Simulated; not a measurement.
All-electron atom: Tb2+ in [Xe] 4f9. Calculated with a radial shooting solver on a logarithmic mesh with Libxc functionals: scalar-relativistic Kohn-Sham, r2SCAN, spin-polarised, spherical densities, finite nucleus; open shells are filled with parallel spins first (spin-orbit coupling, left out, can overturn this in heavy ions); meta-GGA in the generalised Kohn-Sham scheme; Fermi nuclear charge, rms radius 5.06 fm.

Local quantities along the radius. ELF = 1/(1 + alpha^2) is the electron localisation function; alpha = (tau - tau_W)/tau_unif compares the Pauli kinetic energy density with that of the uniform gas (summed over spins). tau is taken from the large components.

r (bohr)    ELF    alpha
0.001788  0.999  0.02635
0.002048  0.999  0.02751
0.002366  0.999  0.02908
0.00271   0.999  0.03098
0.00313   0.999  0.03355
0.003586  0.999  0.03665
0.004141  0.998  0.04089
0.004745  0.998  0.04609
0.005436  0.997  0.05290
0.006278  0.996  0.06256
0.007192  0.994  0.07501
0.008306  0.991  0.09339
0.009517  0.986   0.1181
0.01099   0.976   0.1565
0.01259   0.958   0.2104
0.01454   0.919   0.2972
0.01666   0.849   0.4218
0.01924   0.724   0.6175
0.02204   0.569   0.8706
0.02546   0.420    1.176
0.02917   0.340    1.394
0.03342   0.332    1.420
0.03859   0.399    1.228
0.04421   0.517   0.9670
0.05106   0.646   0.7409
0.0585    0.724   0.6179
0.06756   0.744   0.5873
0.0774    0.696   0.6610
0.08939   0.567   0.8742
0.1024    0.416    1.184
0.1183    0.338    1.400
0.1355    0.388    1.256
0.1552    0.534   0.9339
0.1793    0.683   0.6816
0.2054    0.742   0.5894
0.2372    0.698   0.6581
0.2718    0.513   0.9753
0.3139    0.272    1.636
0.3596    0.239    1.785
0.4153    0.434    1.141
0.4758    0.649   0.7354
0.5495    0.725   0.6153
0.6296    0.690   0.6707
0.7271    0.562   0.8833
0.833     0.406    1.210
0.9543    0.323    1.448
1.102     0.367    1.313
1.263     0.493    1.014
1.458     0.603   0.8120
1.671     0.626   0.7735
1.93      0.559   0.8888
2.211     0.410    1.199
2.553     0.207    1.959
2.925     0.069    3.678
3.378     0.014    8.517
3.87      0.002    21.68
4.469     0.000    63.45
5.121     0.000    172.8

On this mesh the ELF has minima near r = 0.033, 0.12, 0.36, 0.95 bohr, which separate the shells, and maxima near 0.068 (0.74), 0.21 (0.74), 0.55 (0.73), 1.7 (0.63).

Self-consistent cycle (total energy in hartree, residual of the potential): 1: -11698.04232, 9e+00; 2: -11706.63385, 4e+00; 3: -11708.44675, 1e+00; 4: -11708.24670, 2e+00; 5: -11708.79322, 4e-02; 6: -11708.79852, 4e-02; 7: -11708.79895, 1e-02; 8: -11708.79900, 3e-03; 9: -11708.79900, 7e-04; 10: -11708.79900, 1e-04; 11: -11708.79900, 2e-06.

Timing: the run behind this needed 0.31 s of wall time on one thread (processor not recorded).
